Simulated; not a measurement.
A set of 12 reactions (ligand exchange), with CCSD(T)/CBS values in kJ/mol:

| reaction | ΔE |
| --- | --- |
| `C[SiH](F)O[SiH2]O` + H–F → `O[SiH2]O[SiH](F)F` + CH₄ | -153.5 |
| `CO[AsH][SiH3]` + `[SiH3]P` → `[SiH3]P[SiH3]` + `CO[AsH2]` | -12.6 |
| `[SiH3]O[SiH](S)Cl` + `O[SiH3]` → `[SiH3]O[SiH](Cl)O[SiH3]` + H₂S | -74.7 |
| `O[SiH2]OCF` + `C=C[SiH](O)O` → `C=C[SiH](O)O[SiH2]O` + `OCF` | -25.6 |
| `[F][Hf]([F])([Cl])[Br]` + NH₃ → `[NH2][Hf]([F])([F])[Cl]` + HBr | 90.6 |
| `BS[CH2][GeH3]` + `N=CO` → `BN=CO` + `S[CH2][GeH3]` | 4.9 |
| `BC#CF` + `N[SiH3]` → `BN[SiH3]` + `C#CF` | -81.3 |
| `B/C=C(/B)CF` + `SBS` → `BSBS` + `B/C=C/CF` | -50.2 |
| `BC=C` + `CN[SiH2]N` → `BN(C)[SiH2]N` + `C=C` | -119.0 |
| `C[SiH2]O` + `N=CF` → `C[SiH2]/N=C/F` + H₂O | 33.9 |
| `CO[SiH](N)O[SiH3]` + HBr → `CO[SiH](N)Br` + `O[SiH3]` | 27.8 |
| `[OH][GeH]([F])[SH]` + H₂Se → `[OH][GeH]([SH])[SeH]` + H–F | 3.3 |

Program: an electronic-structure code. Geometries: PBE0-D4/def2-TZVP. ΔE: electronic, gas phase. CCSD(T)/CBS adds triple-zeta CCSD(T) − MP2 to the extrapolated MP2 energy (def2 sets, frozen cores). This one scheme is used for every species. Double bonds are as drawn, so ΔE can hold a change between cis and trans. DFT in def2-TZVPP. B3LYP here is the variant with VWN-RPA as its local correlation; programs differ in this. Elements past krypton have def2 core potentials. For As, Br, Ge, Hf, Se outer-core shells are correlated without core-valence functions, which leaves a few kJ/mol of doubt a bond. Scalar relativity is left out up to krypton. One conformer a species, not always the lowest. Close contacts that the SMILES don't draw, and that count in the energies: F···B 1.81 Å in `B/C=C(/B)CF`.

(1) Give the mean, mean absolute and largest difference (level minus CCSD(T)/CBS, kJ/mol) for: r2SCAN-D4, PBE0-D4, B3LYP-D4, ωB97M-V, B2PLYP, PBE0, B3LYP, SCS-MP2/def2-TZVPP, CCSD(T)/def2-TZVPP, MP2/def2-QZVPP, SCS-MP2/def2-QZVPP, HF/CBS(def2), MP2/CBS(def2), CCSD/CBS(def2). (Estimate.)

The largest T1 diagnostic in the set is 0.015, for `BN=CO` (customary mark 0.02).

CCSD(T)/CBS is a level of theory with its own doubt, and the functionals carry their triple-zeta basis error, so these figures describe this set and don't rank the functionals.

Results:

(1) The program gave:
```json
{"level": "r2SCAN-D4", "mean": "2.0", "mean absolute": "4.1", "largest": "10.7"}
{"level": "PBE0-D4", "mean": "1.0", "mean absolute": "4.1", "largest": "10.5"}
{"level": "B3LYP-D4", "mean": "-0.1", "mean absolute": "4.1", "largest": "-12.2"}
{"level": "ωB97M-V", "mean": "0.9", "mean absolute": "2.8", "largest": "10.3"}
{"level": "B2PLYP", "mean": "0.7", "mean absolute": "4.5", "largest": "12.6"}
{"level": "PBE0", "mean": "1.8", "mean absolute": "4.7", "largest": "12.7"}
{"level": "B3LYP", "mean": "1.2", "mean absolute": "7.1", "largest": "17.1"}
{"level": "SCS-MP2/def2-TZVPP", "mean": "-0.1", "mean absolute": "2.7", "largest": "8.2"}
{"level": "CCSD(T)/def2-TZVPP", "mean": "0.4", "mean absolute": "2.3", "largest": "6.3"}
{"level": "MP2/def2-QZVPP", "mean": "-0.7", "mean absolute": "2.0", "largest": "-4.5"}
{"level": "SCS-MP2/def2-QZVPP", "mean": "-0.3", "mean absolute": "2.4", "largest": "-6.9"}
{"level": "HF/CBS(def2)", "mean": "0.8", "mean absolute": "14.0", "largest": "30.8"}
{"level": "MP2/CBS(def2)", "mean": "-0.9", "mean absolute": "2.9", "largest": "-8.1"}
{"level": "CCSD/CBS(def2)", "mean": "-0.1", "mean absolute": "2.0", "largest": "-3.5"}
```

Wall-clock times of runs on species here (2 to 15 atoms): PBE0-D4/def2-TZVPP single point (45 runs), 0.15 to 8 s each on 2 to 4 threads, plus one NVIDIA H100 GPU for 4 of the runs; r2SCAN-D4/def2-TZVPP single point (45 runs), 0.45 to 10 s each on 2 to 4 threads, plus one NVIDIA H100 GPU for 4 of the runs; wB97M-V/def2-TZVPP single point (45 runs), 0.55 to 27 s each on 2 to 4 threads, plus one NVIDIA H100 GPU for 4 of the runs; CCSD(T)/def2-QZVPP single point (14 runs), 0.75 s to 9.2 min each on 2 to 4 threads, plus one NVIDIA H100 GPU for 4 of the runs; MP2/def2-QZVPP single point (31 runs), 3.6 to 37 s each on 2 to 4 threads, plus one NVIDIA H100 GPU for 6 of the runs; PBE0-D4/def2-TZVP vibrational analysis (33 runs), 0.8 s to 13 min each on 2 to 4 threads. They ran on various AMD EPYC, Arm Neoverse and Intel Xeon processors (where recorded). Some hosts and some GPUs were shared with other jobs. The program was a development build.
